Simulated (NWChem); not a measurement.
```
            SMILES   formula  geometry optimised at
-  ---------------  --------  ---------------------
A      CO[SiH](F)F  CH4F2OSi    PBE-D3(BJ)/def2-SVP
B      [GeH3][Se]I   GeH3SeI          PBE0/def2-SVP
C  [NH3]->[Ag][Cl]   AgNH3Cl          PBE0/def2-SVP
D    [OH][GaH][Cl]   GaH2OCl          PBE0/def2-SVP
```

### Question
Rank by dipole moment, lowest first, as NWChem gives it at TPSS/def2-SVP; def2 core potentials past Kr. Flexible species stand in one conformer each, which need not be the lowest.

### Answer
B (1.46 D), A (2.46 D), D (2.89 D), C (9.13 D)
